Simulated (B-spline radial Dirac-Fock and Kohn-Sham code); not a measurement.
Atomic livermorium: differential elastic cross section for electrons at 300 keV

Method: relativistic (Dirac) partial waves in the static field of the Dirac-Fock atom with Furness-McCarthy exchange, without polarisation or absorption potentials. Computed with a B-spline atomic structure program.

```
θ (°)  dσ/dΩ (Å²/sr)  Sherman function
    0            632             0.000
    1           41.2             0.000
    2           6.12             0.000
    3           1.72             0.000
    5          0.327             0.000
    7          0.105             0.000
   10         0.0313             0.000
   15        0.00736            -0.001
   20        0.00253             0.002
   25        0.00108             0.013
   30       0.000531             0.034
   40       0.000181             0.095
   50       9.15e-05             0.124
   60       6.07e-05             0.073
   70       4.63e-05            -0.036
   80       3.75e-05            -0.171
   90       3.11e-05            -0.314
  100       2.59e-05            -0.455
  110       2.15e-05            -0.585
  120       1.80e-05            -0.694
  130       1.50e-05            -0.767
  140       1.27e-05            -0.785
  150       1.09e-05            -0.723
  160       9.64e-06            -0.564
  170       8.90e-06            -0.312
  180       8.65e-06             0.000
```

**Question.** What integrated cross sections go with this distribution?

**Answer.** The total elastic cross section is 0.214 Å², the first transport cross section 0.000580 Å² and the second, weighted with (3/2) sin²θ, 0.00122 Å². The mean deflection is ⟨1 − cos θ⟩ = 0.00271, and 0.055 % of the collisions scatter beyond 90°.

Phase shifts modulo π (rad) for κ = −1 to −5: -0.989, 0.584, -0.048, -0.440, -0.721.
